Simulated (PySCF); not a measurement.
Species: C₆H₁₃ClOSi.
SMILES with atom numbers: `[CH3:1][C@@H:2]1[CH2:3][CH2:4][O:5][SiH2:6][C@@H:7]([Cl:8])[CH2:9]1`

Geometry (GFN2-xTB, Å), atoms numbered from 1 in this order:
```
atom  x, y, z in Å
C1     2.4659    0.1945   -0.5169
C2     0.9403    0.0676   -0.4795
C3     0.3414    1.4126   -0.0498
C4    -1.1408    1.5968   -0.3687
O5    -1.9700    1.0005    0.5938
Si6   -2.2678   -0.5539    0.8936
C7    -0.8411   -1.6745    0.2638
Cl8   -1.1415   -2.0687   -1.4666
C9     0.5675   -1.1135    0.4271
H10    2.7685    0.9935   -1.1900
H11    2.9196   -0.7305   -0.8654
H12    2.8532    0.4157    0.4758
H13    0.5952   -0.1550   -1.4948
H14    0.4798    1.5559    1.0239
H15    0.8849    2.2058   -0.5679
H16   -1.3895    2.6635   -0.3580
H17   -1.3652    1.1975   -1.3630
H18   -2.3113   -0.6059    2.3505
H19   -3.4865   -0.9988    0.2232
H20   -0.8796   -2.6434    0.7657
H21    1.2822   -1.9177    0.2272
H22    0.6844   -0.8227    1.4750
```

Probes without a nucleus sit at each ring's centroid and 1 Å off its mean plane on both sides; NICS is minus the shielding there, NICSzz its component along the normal. Level: GIAO PBE0/pcSseg-1 (PySCF, non-relativistic, gas phase) on the GFN2-xTB geometry, one conformer.

Ring bond lengths (Å), with Mayer bond orders in brackets: C2–C3 1.534 (0.99), C3–C4 1.527 (1.04), C4–O5 1.403 (0.86), O5–Si6 1.611 (1.02), Si6–C7 1.920 (0.78), C7–C9 1.525 (1.01), C9–C2 1.535 (0.99).

Q: What do the NICS probes read (ppm)?

A: 
| ring | type | NICS(0) | NICS(1), two faces | NICS(1)zz, two faces | rms pucker (Å) | centre to ring atoms, mean (Å) |
| --- | --- | --- | --- | --- | --- | --- |
| C2–C3–C4–O5–Si6–C7–C9 | 7-membered ring with O and Si; formal bonds all single | -1.7 | -1.5 / -1.4 | 2.8 / 2.9 | 0.27 | 1.73 |

Q: What do they say, and how far can they be read as aromaticity?

A: 
- C2–C3–C4–O5–Si6–C7–C9: mean NICS(1)zz 2.9 ppm, near zero. C2, C3, C4, Si6, C7, C9 have four or more neighbours, and the NICS criterion for π rings isn't applied.

Q: What field does 11.7 T along the ring normal induce along that normal at the first NICS(1) probe listed for ring C2–C3–C4–O5–Si6–C7–C9, 1 Å off the ring?

A: NICSzz × B0 = 2.8 ppm × 11.7 T = 33 μT, along the applied field.

Q: Give the inner angles of the rings and the Hirshfeld charges of the ring atoms.

A: 
- C2–C3–C4–O5–Si6–C7–C9: C2 114.5° (-0.026 e), C3 115.2° (-0.075 e), C4 112.3° (+0.012 e), O5 130.3° (-0.228 e), Si6 111.4° (+0.387 e), C7 115.9° (-0.081 e), C9 116.4° (-0.075 e); sum 815.9° against 900° for a flat convex ring.

Q: What are the shieldings of the ring atoms and their hydrogens in the same run (means over atoms taken as equivalent)?

A: 
```
atoms                 environment  σ isotropic (ppm)
   C2               sp3 CH carbon              152.7
   C3             ring CH2 carbon              139.5
   C4  sp3 carbon bound to oxygen              117.7
   O5          silyl ether oxygen              305.9
  Si6        oxygen-bound silicon              361.3
   C7             sp3 C–Cl carbon              132.7
   C9             ring CH2 carbon              141.1
  H13            methine hydrogen              29.36
  H14          methylene hydrogen              30.34
  H15          methylene hydrogen              30.08
  H16          methylene hydrogen              27.45
  H17          methylene hydrogen              27.72
  H18               Si–H hydrogen              26.72
  H19               Si–H hydrogen              26.66
```

The list is cut; further classes of hydrogen are left out.

The PBE0/pcSseg-1 NMR shielding run behind this (22 atoms in its input) took 99 s of wall time on one thread of Arm Neoverse N1, with a peak memory of 1 GiB. The host was shared, so the time is rough.
